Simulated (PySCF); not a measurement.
C3H9In.
Geometry (PBE0-D3(BJ)/def2-SVP, Å), atoms numbered from 1 in this order:
```
atom  x, y, z in Å
C1    -1.3361    0.3488   -1.0332
C2    -0.9241   -0.2787    0.2892
C3     0.4754   -0.8811    0.2580
In4    2.0690    0.5593   -0.1161
H5    -0.6616    1.1803   -1.3074
H6    -2.3562    0.7608   -0.9963
H7    -1.3016   -0.3878   -1.8523
H8    -0.9901    0.4815    1.0872
H9    -1.6625   -1.0561    0.5608
H10    0.5479   -1.6752   -0.5045
H11    0.7225   -1.3652    1.2197
H12    3.6138    0.0600   -0.7419
H13    1.8102    2.2399    0.2625
```

Method: PBE0-D3(BJ)/def2-SVP geometry optimisation, gas phase, def2 core potentials past Kr in PySCF 2.14.0.

(1) Which atoms are bound to In4, and at what distances?

(2) List the angles at In4.

(3) What is the shape at In4?

(4) What are the other bond lengths?

(5) Give some angles away from the centre.

(6) What are the rotational constants (commonest isotopes, rigid rotor)?

Answers

(1) 3 atoms: H12 1.740 Å, H13 1.742 Å, C3 2.180 Å. The nearest atom not counted as bound is H11, at 2.70 Å.

(2) 
```json
{"angle": "C3–In4–H12", "degrees": "121.4", "distance of the outer atoms (Å)": "3.43"}
{"angle": "C3–In4–H13", "degrees": "119.4", "distance of the outer atoms (Å)": "3.39"}
{"angle": "H12–In4–H13", "degrees": "119.1", "distance of the outer atoms (Å)": "3.00"}
```

(3) Planar: angles 121.4°, 119.4° and 119.1°, sum 360.0°, 0.02 Å off the plane of its three neighbours.

(4) C1–C2 1.521 Å; C2–C3 1.524 Å; C1–H5, C1–H6, C1–H7 1.103 Å; C2–H8, C2–H9 1.105 Å; C3–H10, C3–H11 1.104 Å.

(5) C1–C2–C3 113.2°, C2–C3–In4 114.4°.

(6) A = 9630, B = 1753, C = 1594 MHz: a near-prolate asymmetric top.

Point group: C1 (no symmetry element, even within 0.4 Å). Charge 0, singlet. PBE0-D3(BJ)/def2-SVP frequencies: not computed here.

One conformer stands for the species.

The PBE0-D3(BJ)/def2-SVP geometry optimisation behind this (13 atoms in its input) needed 23 s of wall time on one thread of Intel Xeon 6975P-C, with a peak memory of 0.48 GiB. The host was shared with other jobs, which can slow a run.
